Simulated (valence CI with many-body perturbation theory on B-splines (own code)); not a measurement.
**Db99+: what the settings do**

Calculated by valence CI with perturbative core correlation (CI+MBPT): four valence electrons over a frozen Dirac-Fock core [He], radial functions for each j: 6 s, 6 p, 5 d, 3 f, 1 g, with the one-electron correlation potential Σ1, the two-electron term Σ2, the three-electron term Σ3, Breit, model QED; selected CI, second order for the rest (own B-spline code, finite nucleus).

The last digits are not significant, and no measured levels were compared; by estimate large intervals hold to a few tenths of a per cent, small ones and those within an open d or f shell to about a per cent.

The reference run has the lowest level (2s^2 2p1/2^2) J=0 and an ionisation energy of 43778.0 eV. Its largest variational space holds 7296 state functions.

Levels are named by their leading jj configuration (3d3/2^4 stands for four electrons in 3d with j = 3/2), which in mixed levels can hold well under half, so a name can repeat and another be missing. Letters in brackets count levels of one name in rising energy.

Changed runs:
A. size limit of the variational space 10000 → 1500; orbitals per symmetry with explicit Σ2 and valence Breit (the others get mean screening factors) 5 → 3
B. correlating orbitals by l 3 3 3 2 1 → 4 4 0 0 0
C. screening of Σ1 on → off
D. correlating orbitals by l 3 3 3 2 1 → 2 2 1 1 0; natural orbitals for correlation on → off (bad on purpose)

Excitation energies of the reference run in eV, and shifts in cm⁻¹:

```csv
Level,Reference,A,B,C,D
(2s^2 2p1/2 2p3/2) J=1,7859,-3516,-1650,+2.5,-19136
(2s^2 2p1/2 2p3/2) J=2,7872,-4236,-257,+2.5,-18494
(2s 2p1/2^2 2p3/2) J=2,8401,-2703,+197,-0.4,-15738
(2s 2p1/2^2 2p3/2) J=1,8549,-1996,+5843,-0.4,-10454
(2s^2 2p3/2^2) J=2,15822,-5349,-1667,+5.0,-29651
(2s^2 2p3/2^2) J=0,15931,-4005,-1033,+5.0,-27273
(2s 2p1/2 2p3/2^2) J=2 [a],16233,-4879,-3990,+2.2,-32101
(2s 2p1/2 2p3/2^2) J=3,16275,-6891,-151,+2.2,-30584
(2s 2p1/2 2p3/2^2) J=0,16410,-2971,+1166,+2.2,-24976
(2s 2p1/2 2p3/2^2) J=2 [b],16444,-5485,+5296,+2.2,-24506
(2s 2p1/2 2p3/2^2) J=1 [a],16445,-5236,+3594,+2.2,-26083
(2s 2p1/2 2p3/2^2) J=1 [b],16452,-4836,+3339,+2.2,-25109
Ionisation energy (eV),43778.0,-0.6,-1.1,-0.0004,-4.4
```

Time and hardware: 5 timed runs behind this took 3.9 to 9.3 s of wall time each (median 5.8 s), on one thread of Arm Neoverse N1. The hosts were shared with other jobs.
